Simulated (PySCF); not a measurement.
**Two-photon absorption: `S=Cc1ccco1`, C5H4OS**

Molfile (atoms numbered from 1):
```
C5H4OS
     RDKit          3D

 11 11  0  0  0  0  0  0  0  0999 V2000
    2.9448    1.1272    0.5836 S   0  0  0  0  0  0  0  0  0  0  0  0
    1.9608   -0.0795    0.1013 C   0  0  0  0  0  0  0  0  0  0  0  0
    0.5337   -0.0296    0.0594 C   0  0  0  0  0  0  0  0  0  0  0  0
   -0.3934    0.9431    0.3778 C   0  0  0  0  0  0  0  0  0  0  0  0
   -1.6670    0.3839    0.1207 C   0  0  0  0  0  0  0  0  0  0  0  0
   -1.4295   -0.8887   -0.3356 C   0  0  0  0  0  0  0  0  0  0  0  0
   -0.1204   -1.1444   -0.3758 O   0  0  0  0  0  0  0  0  0  0  0  0
    2.3726   -1.0453   -0.2340 H   0  0  0  0  0  0  0  0  0  0  0  0
   -0.1467    1.9345    0.7509 H   0  0  0  0  0  0  0  0  0  0  0  0
   -2.6397    0.8526    0.2524 H   0  0  0  0  0  0  0  0  0  0  0  0
   -2.0889   -1.6920   -0.6566 H   0  0  0  0  0  0  0  0  0  0  0  0
  1  2  2  0
  2  3  1  0
  3  4  2  0
  4  5  1  0
  5  6  2  0
  6  7  1  0
  7  3  1  0
  2  8  1  0
  4  9  1  0
  5 10  1  0
  6 11  1  0
M  END
```

Level of theory: TDDFT BHandHLYP/def2-SVPD excited states, vertical, gas phase (PySCF 2.14.0). Geometry: PBE0-D3(BJ)/def2-SVP.

Q: Give the one- and two-photon strengths of the lowest singlets.

A: δ for parallel linear polarisation; σ at the peak of a Lorentzian of half width 0.1 eV, single beam; Ω is circular over linear.
| state | E (eV) | f | photon λ (nm) | δ (au) | σ (GM) | Ω | main |
| --- | --- | --- | --- | --- | --- | --- | --- |
| S1 | 2.33 | 0.000 | 1064 | 0.35 | 0.00 | 1.50 | HOMO→LUMO 0.97 |
| S2 | 4.00 | 0.491 | 620 | 470 | 2.75 | 0.60 | HOMO−1→LUMO 0.97 |
| S3 | 5.73 | 0.011 | 433 | 970 | 11.68 | 0.76 | HOMO−2→LUMO 0.92 |
| S4 | 6.52 | 0.029 | 380 | 47.8 | 0.74 | 0.69 | HOMO−3→LUMO 0.93 |
| S5 | 6.58 | 0.077 | 377 | 183 | 2.90 | 1.36 | HOMO→LUMO+1 0.37, HOMO→LUMO+3 0.31 |

Among these, the strongest one-photon state is S2, the strongest two-photon state S3, with a dipole change of 4.4 D (relaxed, norm of the difference vector).

The PySCF run behind this (11 atoms in its input) took 31 s (wall time) on one thread of Arm Neoverse V1. The host was shared with other jobs.
